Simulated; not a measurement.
Results of a calculation; reference values are marked as such.
Polarisability of the americium ion Am+, [Rn] 5f7 7s1, at imaginary frequency. Level of theory: scalar-relativistic Kohn-Sham, LDA (Slater exchange, Perdew-Wang correlation), spin-unpolarised, spherical densities, finite nucleus; Fermi nuclear charge, rms radius 5.9048 fm (a radial shooting solver on a logarithmic mesh with Libxc functionals). Response by self-consistent Sternheimer equations with the Hartree and adiabatic LDA kernel, the relativistic mass of each level held fixed and spin-orbit coupling left out.

w (hartree)  alpha1(iw) (bohr^3)
0.00266                    58.17
0.0143                     57.78
0.0360                     55.72
0.0697                     50.12
0.118                      40.52
0.186                      29.59
0.280                      20.59
0.413                      14.41
0.605                      10.27
0.892                      7.216
1.35                       4.755
2.12                       2.794
3.59                       1.386
6.94                      0.5189
17.5                      0.1156

Static values: alpha1 = 58.18 bohr^3 (8.622 angstrom^3; uncoupled 120.0).

Cost: the run behind this took 2.1 s (wall time) on one thread (processor not recorded).
